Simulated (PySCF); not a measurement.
Isomers of C8H9 (doublet state), one GFN2-xTB conformer each. Single-point energies are computed at B3LYP/pcH-1 (PySCF, gas phase, no added dispersion term), electronic only. GFN2-xTB treats the open shell by occupation alone, and not every SCF solution was tested for stability.

Task: Rank them by B3LYP/pcH-1 energy, lowest first (kJ/mol).
A. `CC#CC12C[C](C1)C2` [radical]
B. `[CH2:1]=[CH:2][C@@:3]12[CH:4]=[CH:5][CH2:6][C:7]1[CH2:8]2` (doublet state) with C1–C2–C3–C4 -164°
C. `[CH2:1]=[C:2]1[CH:3][CH:4]=[CH:5][C:6](=[CH2:7])[CH2:8]1` (doublet state) with C1–C2–C3–C4 -173°, C2–C3–C4–C5 3°, C4–C5–C6–C7 173°, C5–C6–C8–C2 21°
D. `[H]/[C:1]=[CH:2]\[C@@H:3]1[CH:4]=[C:5]1[C:6](=[CH2:7])[CH3:8]` (doublet state) with C1–C2–C3–C4 -150°, C4–C5–C6–C7 -179°
E. `[CH2:1]=[CH:2][CH:3]/[CH:4]=[CH:5]\[C:6]#[C:7][CH3:8]` (doublet state) with C1–C2–C3–C4 180°, C2–C3–C4–C5 180°
F. `[CH2:1][C:2]#[C:3][CH2:4][C:5]([CH3:6])=[C:7]=[CH2:8]` (doublet state) with C3–C4–C5–C6 67°

Result: C (0.0), E (106.3), B (228.9), F (237.7), D (359.8), A (393.0).

As drawn, the highest has a four-membered ring and a quaternary carbon, which the lowest lacks. Neighbours under 21 kJ/mol apart (C=C[C@@]12C=CC[C]1C2 and [CH2]C#CCC(C)=C=C) can change places with a better method, another conformer or zero-point energy. GFN2-xTB itself gives, in the same order: 0.0, 139.1, 178.0, 257.4, 379.6, 296.9. Both levels put the same isomer lowest; measured from each level's own lowest isomer, the values differ by up to 96.1 kJ/mol (CC#CC12C[C](C1)C2: 296.9 against 393.0).

Timing: 6 timed runs behind this (inputs of 17 atoms) took 67 s to 3.3 min of wall time each (median 82 s), on one thread of various AMD EPYC, Arm Neoverse and Intel Xeon processors. The hosts were shared, so the times are rough.
